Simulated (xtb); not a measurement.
Species: [Hf(F)4] (charge 0, multiplicity 1).

**Question.** Give a relaxed geometry from GFN2-xTB (xtb).

**Answer.** The relaxation ends at a regular tetrahedron, a minimum with no imaginary frequencies.
Z-matrix (Å, degrees):
```
Hf
F 1 1.8213
F 1 1.8213 2 109.47
F 1 1.8213 2 109.47 3 120.00
F 1 1.8213 2 109.47 4 120.00
```
